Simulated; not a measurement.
The numbers below are computed, except where a source is named.
The nitrogen ion N2+, 5 electrons, occupied as [He] 2s2 2p1. Code: a radial shooting solver on a logarithmic mesh with Libxc functionals. Model: scalar-relativistic Kohn-Sham, PBE, spin-unpolarised, spherical densities, finite nucleus; Fermi nuclear charge, rms radius 2.5582 fm.

Unscreened Slater integrals over Kohn-Sham orbitals (eV).

\begin{tabular}{lr}
integral & value \\ \hline
F0(2p,2p) & 21.884 \\
F2(2p,2p) & 10.178 \\
F0(2p,2s) & 21.355 \\
G1(2p,2s) & 13.051 \\
F0(2p,1s) & 30.626 \\
G1(2p,1s) & 3.6896 \\
F0(2s,2s) & 21.045 \\
F0(2s,1s) & 29.596 \\
G0(2s,1s) & 2.3537 \\
F0(1s,1s) & 111.86 \\
\end{tabular}

Derived for the open shells (J is the average intra-shell exchange parameter used in DFT+U). 2p: J = F2/5 = 2.036 eV.

The run behind this needed 0.04 s of wall time on one thread (processor not recorded).
